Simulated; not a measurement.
Values are calculated unless marked as measured or tabulated.
Correlation energies from several functionals, in hartree. Species: Be+ [He] 2s1; H 1s1; Xe [Xe]. Code: a radial shooting solver on a logarithmic mesh with Libxc functionals. Model: non-relativistic Kohn-Sham, exchange-only PBE, spin-polarised, spherical densities, point nucleus. Every spin shell is full or empty, so the densities are truly spherical. Functionals are evaluated on that one density, not self-consistently.

functional	Be+	H	Xe
PW92	-0.17263	-0.021905	-5.1759
VWN5	-0.17346	-0.021864	-5.1978
PZ	-0.17184	-0.022044	-5.1765
Wigner	-0.10851	0	-2.8805
Chachiyo	-0.16922	-0.021933	-5.1086
PBE	-0.053621	-0.0056346	-2.9136
PBEsol	-0.068464	-0.0075831	-3.2926
PW91	-0.061709	-0.0062502	-3.1443
AM05	-0.15089	-0.019126	-4.8262
TPSS	-0.051879	0	-2.9157
revTPSS	-0.054786	0	-2.9513
SCAN	-0.050302	0	-2.9046
r2SCAN	-0.050369	0	-2.9232
B95	-0.061969	0	-3.5513
Tao-Mo	-0.036916	0	-2.8153

Run times: 3 timed runs behind this needed 0.05 to 0.19 s of wall time each, on one thread (processor not recorded).
